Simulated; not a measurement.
Ga(SeMe2)H3 (C2H9GaSe). Total charge 0; singlet. Geometry PBE0-D4/def2-SVP, basis def2-TZVP.

```
run  HOMO (eV)  LUMO (eV)
  A      -7.51      -0.27
  B      -6.38      -1.18
  C      -7.30      -0.52
  D      -6.65      -0.94
  E     -10.10       1.98
  F      -6.33      -1.10
```

LC-ωPBE has ω = 0.4 bohr⁻¹. B3LYP takes the VWN-RPA correlation.

Question: The runs used B3LYP, LC-ωPBE, PBE, PBE0, r2SCAN, revPBE. Estimate which is which.

Answer: A PBE0 (25 % exact exchange); B PBE (0 % exact exchange); C B3LYP (20 % exact exchange); D r2SCAN (0 % exact exchange); E LC-ωPBE (range-separated); F revPBE (0 % exact exchange). Exact exchange lowers occupied and raises empty levels; among semilocal functionals meta-GGAs tend to open the gap a little, and such runs are hard to tell apart. The gap grows from 5.19 eV (PBE) to 12.08 eV (LC-ωPBE).

Timing: 6 timed runs behind this (inputs of 13 atoms) needed 3.6 to 9.5 s of wall time each (median 6.3 s), on 2 threads of AMD EPYC 7R13. The hosts were shared with other jobs. The program was a development build.
